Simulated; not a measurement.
Fm V, 96 electrons, occupied as [Hg] 5f10 6p5 6d1 (not the ground configuration).

All-electron calculation, Dirac Kohn-Sham, PBE, spin-unpolarised, spherical densities, finite nucleus; open shells fill j = l - 1/2 first; Fermi nuclear charge, rms radius 5.89 fm (estimated from 0.836 A^(1/3) + 0.57 fm). Program: a radial shooting solver on a logarithmic mesh with Libxc functionals.

Energy parts (eV):
total: -949051.81
kinetic: 1221463.39
electron-nucleus: -2500347.15
Hartree: 345044.29
exchange-correlation: -15212.34

Orbitals (lengths in bohr, moments of r in powers of bohr):
orbital  occ.  eigenvalue (eV)       <r^4>      <r^2>  small-component weight
1s1/2       2        -142187.4   1.242e-07  0.0002052                1.55e-01
2s1/2       2        -27476.41  0.00001609   0.002977                3.72e-02
2p1/2       2        -26616.42   8.904e-06   0.002004                3.75e-02
2p3/2       4        -20770.33  0.00001968   0.003160                3.05e-02
3s1/2       2        -7151.998   0.0005712    0.01934                1.29e-02
3p1/2       2        -6748.955   0.0004749    0.01719                1.29e-02
3p3/2       4        -5372.832   0.0008437    0.02321                1.08e-02
3d3/2       4        -4737.303   0.0005221    0.01722                1.07e-02
3d5/2       6        -4472.878   0.0006114    0.01880                1.03e-02
4s1/2       2        -1943.208     0.01112    0.08817                4.85e-03
4p1/2       2        -1754.859     0.01105    0.08689                4.75e-03
4p3/2       4        -1381.269     0.01837     0.1125                3.96e-03
4d3/2       4        -1083.554     0.01836     0.1095                3.74e-03
4d5/2       6        -1017.217     0.02098     0.1173                3.55e-03
4f5/2       6        -624.9593     0.01952     0.1061                3.21e-03
4f7/2       8        -606.5329     0.02079     0.1097                3.14e-03
5s1/2       2        -484.4210      0.1809     0.3601                1.68e-03
5p1/2       2        -406.3953      0.2082     0.3831                1.58e-03
5p3/2       4        -309.5044      0.3496     0.4960                1.28e-03
5d3/2       4        -194.9733      0.5317     0.5968                1.07e-03
5d5/2       6        -180.5541      0.6171     0.6423                1.00e-03
6s1/2       2        -106.3880       3.938      1.667                4.31e-04
6p1/2       2         -82.0752       5.831      2.006                3.58e-04
6p3/2       3         -65.0830       10.70      2.718                2.64e-04
5f5/2       6         -54.3113       2.718      1.208                5.76e-04
5f7/2       4         -52.0942       3.026      1.271                5.52e-04
6d3/2       1         -37.1853       33.36      4.689                1.50e-04
6d5/2       0         -35.6588       38.72      5.063                1.39e-04
7s1/2       0         -34.9122       90.55      8.107                9.80e-05
7p1/2       0         -28.5177       145.9      10.28                7.95e-05
7p3/2       0         -25.1210       226.3      12.86                6.70e-05

The highest occupied level is 6d3/2 at -37.185 eV. The electron density at the nucleus is 1.218e+07 e/bohr^3. The density falls to 0.001 e/bohr^3 at r = 3.38 bohr. Summed over all electrons, <r^2> = 46.06 bohr^2, which gives a Langevin (diamagnetic) susceptibility term of -36.5 x 10^-6 cm^3/mol.

Timing: the run behind this took 0.29 s on one thread of Arm Neoverse N1. The host was shared with other jobs.
